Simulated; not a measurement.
Gas-phase electronic energies from the program, PBE0-D4/def2-TZVP geometries. CBS: MP2 limit from def2 TZ/QZ plus the TZ coupled-cluster correction, frozen cores. DFT in def2-TZVPP. B3LYP here is the variant with VWN-RPA as its local correlation; programs differ in this. For Ga, Ge outer-core shells are correlated without core-valence functions, which leaves a few kJ/mol of doubt a bond. Scalar relativity is left out up to krypton. One conformer a species, not always the lowest.

Reaction (redistribution): `CO[SiH2][SiH2]O` + `[Cl][Ga]([Cl])[GeH3]` → `O[SiH2][SiH2][GeH3]` + `C[O][Ga]([Cl])[Cl]`

```tsv
level	ΔE (kJ/mol)	difference from CCSD(T)/CBS
PBE-D4	54.5	-2.5
r2SCAN-D4	55.8	-1.2
PBE0-D4	56.3	-0.7
B3LYP-D4	64.6	7.6
ωB97X-V	57.2	0.2
ωB97M-V	63.9	6.9
B2PLYP	60.6	3.6
PBE	55.5	-1.5
r2SCAN	56.1	-0.9
PBE0	57.3	0.3
B3LYP	66.2	9.2
HF/def2-TZVPP	65.7	8.7
MP2/def2-TZVPP	53.4	-3.6
SCS-MP2/def2-TZVPP	55.0	-2.0
CCSD/def2-TZVPP	54.3	-2.7
CCSD(T)/def2-TZVPP	51.8	-5.2
HF/def2-QZVPP	65.9	8.9
MP2/def2-QZVPP	56.4	-0.6
SCS-MP2/def2-QZVPP	57.4	0.4
HF/CBS(def2)	65.9	8.9
MP2/CBS(def2)	58.6	1.6
CCSD/CBS(def2)	59.4	2.4
CCSD(T)/CBS	57.0	0
```

Largest T1 diagnostic among the species: 0.013.

In def2-TZVPP, CCSD(T) changes the Hartree–Fock value by −13.8 kJ/mol (the triples alone add −2.5 kJ/mol) and MP2 changes it by −12.3 kJ/mol.

CCSD(T)/CBS has its own doubt, a few kJ/mol and more with outer-core shells, so smaller differences from it don't rank the levels.

Wall times of runs on species here (7 to 13 atoms): PBE-D4/def2-TZVPP single point (4 runs), 0.95 to 2.6 s each; B3LYP-D4/def2-TZVPP single point (4 runs), 2 to 6 s each; MP2/def2-QZVPP single point (4 runs), 7 to 23 s each; PBE0-D4/def2-TZVP vibrational analysis (3 runs), 42 s to 2.5 min each. They ran on 4 threads of various AMD EPYC, Arm Neoverse and Intel Xeon processors. The hosts were shared, so the times are rough. The program was a development build.
